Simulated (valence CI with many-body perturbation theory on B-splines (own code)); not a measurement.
## Mc: what the settings do

Calculated by configuration interaction combined with many-body perturbation theory (CI+MBPT): five valence electrons over a frozen Dirac-Fock core [Rn] 5f14 6d10, a basis of 6 s, 6 p, 5 d, 3 f, 1 g functions for each j, with the one-electron correlation potential Σ1, the two-electron term Σ2, the three-electron term Σ3, Breit, model QED; selected CI, second order for the rest, scaled by the run's own slope (own B-spline code, finite nucleus).

Mean errors against measured p-block spectra of neutral and singly charged atoms are about 60 cm⁻¹ for light ones, 150 cm⁻¹ for heavy ones and 200 to 350 for 6p and 7p shells, the worst levels three or four times that.

The reference run has the lowest level (7s^2 7p1/2^2 7p3/2) J=3/2 and an ionisation energy of 5.28119 eV. Its largest variational space holds 10000 state functions.

Levels are named by their leading jj configuration (3d3/2^4 stands for four electrons in 3d with j = 3/2), which in mixed levels can hold well under half, so a name can repeat and another be missing.

Changed runs:
A. scale of Σ1 1 → 1.1
B. scale of Σ1 1 → 0.9
C. hole-hole ladder in Σ2 on → off
D. size limit of the variational space 10000 → 300; second order for the rest on → off (bad on purpose)

Excitation energies of the reference run in cm⁻¹, and shifts in cm⁻¹:

```tsv
Level	Reference	A	B	C	D
(7s^2 7p1/2^2 8s) J=1/2	16671	+277	-271	+33	-1542
(7s^2 7p1/2^2 8p1/2) J=1/2	24867	+296	-291	+22	-1830
(7s^2 7p1/2^2 8p3/2) J=3/2	28509	+295	-289	+16	
(7s^2 7p1/2^2 7d3/2) J=3/2	29469	+326	-320	+13	
(7s^2 7p1/2^2 9s) J=1/2	29900	+318	-312	+16	
(7s^2 7p1/2^2 7d5/2) J=5/2	29935	+326	-320	+15	
(7s^2 7p1/2^2 9p1/2) J=1/2	32723	+323	-317	+17	
(7s^2 7p1/2^2 9p3/2) J=3/2	34119	+323	-316	+14	
Ionisation energy (eV)	5.28119	+0.04159	-0.04083	+0.00225	-0.30621
```

A blank means that the level has no clear partner in that run.

Time and hardware: 5 timed runs behind this took 3.3 to 3.6 min of wall time each (median 3.5 min), on one thread of Arm Neoverse N1. The hosts were shared, so the times are rough.
